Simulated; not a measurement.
Values are calculated unless marked as measured or tabulated.
The polonium ion Po2+, 82 electrons, occupied as [Xe] 4f14 5d10 6s1.75 6p2 5f0.25 (fractional occupations, a model configuration).

Level of theory: scalar-relativistic Kohn-Sham, AM05, spin-polarised, spherical densities, finite nucleus; open shells are filled with parallel spins first (spin-orbit coupling, left out, can overturn this in heavy ions); Fermi nuclear charge, rms radius 5.5628 fm (a radial shooting solver on a logarithmic mesh with Libxc functionals).

Energy parts (eV):
total: -603359.81
kinetic: 686124.02
electron-nucleus: -1508177.31
Hartree: 229333.58
exchange-correlation: -10640.10

Orbitals (lengths in bohr, moments of r in powers of bohr; <r^-3> diverges for s and p1/2; r(90%) holds 90 % of the orbital's charge):
orbital,occ.,eigenvalue (eV),<r^2>,<r^-3>,<1/r>,r(90%)
1s up,1,-93162.83,0.0003360,-,105.1,0.0285
1s down,1,-93162.78,0.0003360,-,105.1,0.0285
2s up,1,-16833.74,0.005080,-,24.71,0.102
2s down,1,-16833.72,0.005080,-,24.71,0.102
2p up,3,-14372.80,0.004361,32540,21.53,0.0975
2p down,3,-14372.77,0.004361,32540,21.53,0.0975
3s up,1,-4100.304,0.03263,-,9.154,0.248
3s down,1,-4100.272,0.03263,-,9.154,0.248
3p up,3,-3399.368,0.03398,7616,8.237,0.256
3p down,3,-3399.333,0.03398,7616,8.237,0.256
3d up,5,-2703.888,0.02816,910.9,7.717,0.240
3d down,5,-2703.857,0.02816,910.9,7.717,0.240
4s up,1,-967.9246,0.1548,-,3.957,0.530
4s down,1,-967.8767,0.1547,-,3.957,0.530
4p up,3,-738.1507,0.1778,1901,3.545,0.573
4p down,3,-738.0979,0.1778,1902,3.545,0.573
4d up,5,-478.4016,0.1981,202.4,3.193,0.616
4d down,5,-478.3420,0.1981,202.5,3.193,0.616
4f up,7,-193.0468,0.2190,42.15,2.815,0.677
4f down,7,-192.9807,0.2190,42.16,2.815,0.677
5s up,1,-191.4739,0.7327,-,1.696,1.15
5s down,1,-191.3493,0.7325,-,1.696,1.15
5p up,3,-125.8281,0.9541,377.5,1.456,1.32
5p down,3,-125.6897,0.9517,377.8,1.457,1.32
5d up,5,-52.8483,1.577,27.73,1.121,1.75
5d down,5,-52.4544,1.547,28.13,1.129,1.73
5f up,0.25,-5.9876,23.16,0.2370,0.2956,7.09
6s up,1,-35.7091,4.321,-,0.6531,2.81
6s down,0.75,-33.9080,4.251,-,0.6631,2.80
6p up,2,-22.7824,6.669,45.92,0.5176,3.52
6p down,0,-20.7241,6.871,46.09,0.5153,3.60
6d up,0,-10.4070,15.84,2.318,0.3361,5.51
7s up,0,-11.2275,22.21,-,0.2862,6.33

The highest occupied level is 5f up at -5.988 eV. The configuration is held as typed, so some empty levels lie below it. The spin density at the nucleus is 92.85 e/bohr^3 (1s -0.63, 2s 0.36, 3s 0.21, 4s -0.06, 5s 0.64, 6s 92.33). Summed over all electrons, <r^2> = 56.45 bohr^2, which gives a Langevin (diamagnetic) susceptibility term of -44.7 x 10^-6 cm^3/mol. Spin moment in Bohr magnetons: 2.5. The density falls to 0.001 e/bohr^3 at r = 4.08 bohr.

Time and hardware: the run behind this took 0.35 s on one thread (processor not recorded).
